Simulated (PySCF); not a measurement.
## Frontier levels across methods

Compound: CH6FNSi.
SMILES with atom numbers: `[CH3:1][NH:2][SiH2:3][F:4]` (hydrogens: H5, H6, H7 on C1; H8 on N2; H9, H10 on Si3)

Cartesian coordinates in Å at the PBE0-D3(BJ)/def2-SVP level; atoms count from 1:
```xyz
10
CH6FNSi angstrom
C     -1.599   -0.296    0.023
N     -0.329    0.266   -0.359
Si     1.203   -0.170    0.270
F      2.275    0.762   -0.518
H     -2.266    0.437    0.513
H     -1.452   -1.116    0.744
H     -2.147   -0.729   -0.833
H     -0.367    1.021   -1.033
H      1.357    0.101    1.731
H      1.549   -1.600    0.018
```

Basis pcSseg-2 throughout (PySCF), one geometry. Geometry: PBE0-D3(BJ)/def2-SVP, one conformer, isolated molecule.

Q: How do the orbital energies, the gap and the dipole change with the method?

A: 
| method | kind | HOMO (eV) | LUMO (eV) | gap (eV) | μ (D) | SCF cycles |
| --- | --- | --- | --- | --- | --- | --- |
| BLYP | GGA | -5.50 | -0.73 | 4.78 | 2.06 | 15 |
| OPBE | GGA | -5.57 | -0.58 | 4.99 | 2.03 | 15 |
| PBE | GGA | -5.60 | -0.81 | 4.79 | 2.06 | 15 |
| B97-D | GGA | -5.61 | -0.63 | 4.98 | 2.04 | 15 |
| KT2 | GGA | -5.69 | -0.93 | 4.76 | 2.06 | 16 |
| LDA | LDA | -5.70 | -1.06 | 4.64 | 2.14 | 14 |
| BP86 | GGA | -5.71 | -0.79 | 4.92 | 2.07 | 14 |
| KT3 | GGA | -5.72 | -0.87 | 4.85 | 2.03 | 16 |
| B97-2 | global hybrid | -6.72 | 0.06 | 6.79 | 2.10 | 13 |
| B3LYP | global hybrid | -6.76 | -0.24 | 6.53 | 2.12 | 13 |
| PBE0 | global hybrid | -6.98 | 0.02 | 7.00 | 2.13 | 13 |
| mPW1PW91 | global hybrid | -7.01 | 0.03 | 7.04 | 2.13 | 13 |
| BHandHLYP | global hybrid | -8.29 | 0.72 | 9.01 | 2.18 | 12 |
| CAM-B3LYP | range-separated hybrid | -8.39 | 0.86 | 9.25 | 2.15 | 12 |
| wB97X-D | range-separated hybrid | -8.87 | 1.79 | 10.66 | 2.15 | 13 |
| LC-wPBE | range-separated hybrid | -9.76 | 2.04 | 11.79 | 2.16 | 14 |
| HF | Hartree–Fock | -10.36 | 2.49 | 12.85 | 2.22 | 10 |

The HOMO spans 4.86 eV, from BLYP down to HF, and the gap runs from 4.64 eV (LDA) to 12.85 eV (HF). Over the methods BLYP (0 %), OPBE (0 %), PBE (0 %), B97-D (0 %), KT2 (0 %), LDA (0 %), BP86 (0 %), KT3 (0 %), B97-2 (21 %), B3LYP (20 %), PBE0 (25 %), mPW1PW91 (25 %), BHandHLYP (50 %), HF (100 %), a straight line through the gap against the share of exact exchange rises by 0.81 eV for each 10 % (correlation coefficient 0.998). The dipole ranges from 2.03 D (OPBE) to 2.22 D (HF). This basis has no diffuse functions.

The vertical ΔSCF ionisation energy at CAM-B3LYP/def2-SVPD is 9.31 eV; −ε(HOMO) comes closest to it with wB97X-D (8.87 eV) and LC-wPBE (9.76 eV).

Time and hardware: 18 timed runs behind this (inputs of 10 atoms) took 18 to 50 s of wall time each (median 37 s), on one thread (processor not recorded). Of these: BHandHLYP/pcSseg-2 NMR shielding, 18 s; B97-2/pcSseg-2 NMR shielding, 22 s; LDA/pcSseg-2 NMR shielding, 35 s; B3LYP/pcSseg-2 NMR shielding, 37 s; PBE/pcSseg-2 NMR shielding, 46 s; KT2/pcSseg-2 NMR shielding, 50 s. The times give a sense of scale, and aren't a controlled comparison.
